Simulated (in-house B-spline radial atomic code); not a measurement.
Inner levels of mendelevium as electrons are removed. A shift is the extra binding of the orbital against the neutral atom ([Rn] 5f5/2(6) 5f7/2(7) 7s2). The density at the nucleus is averaged over the nuclear charge. Computed with a radial B-spline atomic code at the basis-set limit: Dirac-Hartree-Fock, jj configuration that fills j = l - 1/2 first, finite nuclei.

A number in brackets counts the electrons of a j subshell.

```tsv
ion	configuration	shift of 4f7/2 (eV)	shift of 4d3/2 (eV)	shift of 4s1/2 (eV)	radius of 4f7/2 (bohr)	radius of 4d3/2 (bohr)	radius of 4s1/2 (bohr)	Σ<r²> (bohr²)	change of density at nucleus (bohr⁻³)
Md9+	[Rn] 5f5/2(6)	164.43	166.11	166.35	0.30158	0.30271	0.2743	32.301	2022.4
Md10+	[Rn] 5f5/2(5)	191.44	192.96	193.42	0.30143	0.30263	0.27426	30.61	2520.2
Md11+	[Rn] 5f5/2(4)	219.47	220.81	221.52	0.30126	0.30253	0.27422	29.043	3045.3
Md12+	[Xe] 4f14 5d10 5f5/2(6) 5f7/2(1) 6s2 6p1/2(2)	218.09	219.6	219.59	0.30146	0.30266	0.27431	24.505	2886
Md13+	[Xe] 4f14 5d10 5f5/2(6) 6s2 6p1/2(2)	?	?	?	?	?	?	?	?
Md14+	[Xe] 4f14 5d10 5f5/2(6) 6s2 6p1/2(1)	269.43	271.21	271.37	0.30127	0.30253	0.27425	21.451	3101.7
Md15+	[Xe] 4f14 5d10 5f5/2(6) 6s2	293.35	295.08	295.33	0.30118	0.30247	0.27423	19.805	2773.1
Md16+	[Xe] 4f14 5d10 5f5/2(5) 6s2	?	?	?	?	?	?	?	?
Md17+	[Xe] 4f14 5d10 5f5/2(4) 6s2	356.21	357.54	358.36	0.30072	0.3022	0.27412	17.705	3893.4
Md18+	[Xe] 4f14 5d10 5f5/2(3) 6s2	388.99	390.1	391.24	0.30046	0.30205	0.27406	16.742	4492.1
Md19+	[Xe] 4f14 5d10 5f5/2(2) 6s2	?	?	?	?	?	?	?	?
Md20+	[Xe] 4f14 5d10 5f5/2(1) 6s2	457.17	457.77	459.64	0.29985	0.30169	0.27391	14.961	5765.8
Md21+	[Xe] 4f14 5d10 6s2	492.53	492.85	495.12	0.2995	0.30149	0.27383	14.136	6440.5
Md22+	[Xe] 4f14 5d10 6s1	521.33	521.63	523.72	0.29932	0.30138	0.27384	12.949	1100.4
Md23+	[Xe] 4f14 5d10	550.57	550.84	552.73	0.29913	0.30127	0.27383	11.798	-4475.3
Md24+	[Xe] 4f14 5d3/2(4) 5d5/2(5)	589.85	590.34	592.37	0.29867	0.30102	0.27374	11.174	-3882.5
Md25+	[Xe] 4f14 5d3/2(4) 5d5/2(4)	629.7	630.43	632.6	0.2982	0.30077	0.27365	10.568	-3268.8
Md26+	[Xe] 4f14 5d3/2(4) 5d5/2(3)	670.13	671.09	673.41	0.29771	0.3005	0.27355	9.9806	-2634.2
Md27+	[Xe] 4f14 5d3/2(4) 5d5/2(2)	711.12	712.31	714.8	0.2972	0.30022	0.27344	9.4101	-1978.8
Md28+	[Xe] 4f14 5d3/2(4) 5d5/2(1)	752.67	754.1	756.76	0.29668	0.29993	0.27333	8.8559	-1302.6
Md29+	[Xe] 4f14 5d3/2(4)	794.78	796.44	799.29	0.29615	0.29963	0.27322	8.3173	-606
Md30+	[Xe] 4f14 5d3/2(3)	838.48	839.21	843.25	0.2956	0.29978	0.27309	7.8139	173
Md31+	[Xe] 4f14 5d3/2(2)	882.74	882.52	887.77	0.29505	0.2995	0.27295	7.3241	973.2
```

Task: Fill in the row of Md13+.

Result: shift of 4f7/2 (eV): 246.04; shift of 4d3/2 (eV): 247.87; shift of 4s1/2 (eV): 247.95; radius of 4f7/2 (bohr): 0.30135; radius of 4d3/2 (bohr): 0.30259; radius of 4s1/2 (bohr): 0.27427; Σ<r²> (bohr²): 23.17; change of density at nucleus (bohr⁻³): 3404.6.

Task: Fill in the row of Md16+.

Result: shift of 4f7/2 (eV): 324.32; shift of 4d3/2 (eV): 325.86; shift of 4s1/2 (eV): 326.38; radius of 4f7/2 (bohr): 0.30096; radius of 4d3/2 (bohr): 0.30234; radius of 4s1/2 (bohr): 0.27418; Σ<r²> (bohr²): 18.724; change of density at nucleus (bohr⁻³): 3320.4.

Task: Fill in the row of Md19+.

Result: shift of 4f7/2 (eV): 422.65; shift of 4d3/2 (eV): 423.52; shift of 4s1/2 (eV): 425; radius of 4f7/2 (bohr): 0.30016; radius of 4d3/2 (bohr): 0.30188; radius of 4s1/2 (bohr): 0.27399; Σ<r²> (bohr²): 15.829; change of density at nucleus (bohr⁻³): 5116.4.

Run times: 24 timed runs behind this took 0.73 to 2.8 s of wall time each (median 1.2 s), on one thread (processor not recorded).
